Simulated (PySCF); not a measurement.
From one molecule to another.

First species: C7H13AlO2.
SMILES with atom numbers: `[CH3:1][C:2]([CH3:3])([CH3:4])[C:5]1=[CH:6][O:7][AlH2-:8][O+:9]=[CH:10]1` (hydrogens: H11, H12, H13 on C1; H14, H15, H16 on C3; H17, H18, H19 on C4; H20 on C6; H21, H22 on Al8; H23 on C10)

Second species: C₇H₁₂GaN.
SMILES: `[CH3][Ga@@H-]([NH3+])[c]1ccccc1`

Levels: CAM-B3LYP/def2-SVPD for dipole moment, HOMO energy, LUMO energy, HOMO–LUMO gap, static isotropic polarisability and electronic spatial extent ⟨r²⟩ about the centre of nuclear charge; TDDFT CAM-B3LYP/def2-SVPD for lowest singlet excitation; TDA CAM-B3LYP/def2-SVPD for lowest triplet excitation (Tamm–Dancoff); ΔSCF CAM-B3LYP/def2-SVPD for vertical ionisation energy; PBE0-D3(BJ)/def2-SVP for rotational constant A and rotational constant C. Geometries: PBE0-D3(BJ)/def2-SVP. Each structure is a single optimised conformer of the isolated species, non-relativistic unless stated. Electronic properties by PySCF.

The conformers computed, where there is a choice (atom-mapped SMILES and torsion angles):
- `[CH3:1][C:2]([CH3:3])([CH3:4])[C:5]1=[CH:6][O:7][AlH2-:8][O+:9]=[CH:10]1`: C1–C2–C5–C6 121°
- `[CH3:1][Ga@@H-:2]([NH3+:3])[c:4]1[cH:5][cH:6][cH:7][cH:8][cH:9]1`: C1–Ga2–C4–C5 -11°

**Question.** Which has the higher T1 energy?

**Answer.** The second: 4.05 eV against 2.63 eV, a difference of 1.42 eV.

**Question.** Which of the two has the higher ⟨r²⟩, and by how much?

**Answer.** The first: 1965 bohr² against 1944 bohr², a difference of 21 bohr².

**Question.** Which has the higher S1 energy?

**Answer.** The second: 5.37 eV against 4.17 eV, a difference of 1.20 eV.

**Question.** Which of the two has the higher static isotropic polarisability, and by how much?

**Answer.** The second: 122.0 au against 115.9 au, a difference of 6.1 au.

**Question.** Which has the higher rotational constant A?

**Answer.** The second: 2.394 GHz against 2.353 GHz, a difference of 0.041 GHz.

**Question.** Which has the higher HOMO energy?

**Answer.** The second: -8.06 eV against -8.31 eV, a difference of 0.25 eV.

**Question.** Which of the two has the higher dipole moment, and by how much?

**Answer.** The first: 5.21 D against 4.56 D, a difference of 0.65 D.

**Question.** Which has the higher LUMO energy?

**Answer.** The second: 0.31 eV against -1.28 eV, a difference of 1.59 eV.

On the first: S1 lies 2.86 eV below the HOMO–LUMO gap; its leading configuration is HOMO→LUMO, weight 0.98. The polarisability is 17.17 Å³ as a volume (1 au = 0.148185 Å³), or 1.38 au for each of the 84 electrons.

On the second: In wavenumbers S1 is 43300 cm⁻¹ (1 eV = 8065.54 cm⁻¹). The ΔSCF ionisation energy exceeds −ε(HOMO) by 0.57 eV with CAM-B3LYP. The calculation is non-relativistic and has no spin–orbit coupling, an omission that weighs most on gallium.

Wall times with 21 to 23 atoms in the input: PBE0-D3(BJ)/def2-SVP geometry optimisation (2 runs), 3.2 to 4 min each; TDDFT CAM-B3LYP/def2-SVPD (2 runs), 9.5 to 10 min each. They ran on one thread of Arm Neoverse V1 or Arm Neoverse V2. Each time covers all that its run computed. The hosts were shared, so the times are rough.
